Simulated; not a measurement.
Species: HfO, net charge 0, singlet state. SMILES: [O]=[Hf]

Atoms: Hf1, O2. Bonds: Hf1-O2.

Optimised bond lengths (Å) and angles (degrees) at several levels: r2SCAN/def2-TZVP with the program; PBE0/def2-TZVP with the program; wB97X-V/def2-TZVP with the program.

| coordinate | r2SCAN/def2-TZVP | PBE0/def2-TZVP | wB97X-V/def2-TZVP |
|---|---|---|---|
| Hf1-O2 | ___ | 1.721 | 1.723 |

Question: Complete the blanks.

Answer: 
- Hf1-O2, r2SCAN/def2-TZVP: 1.730
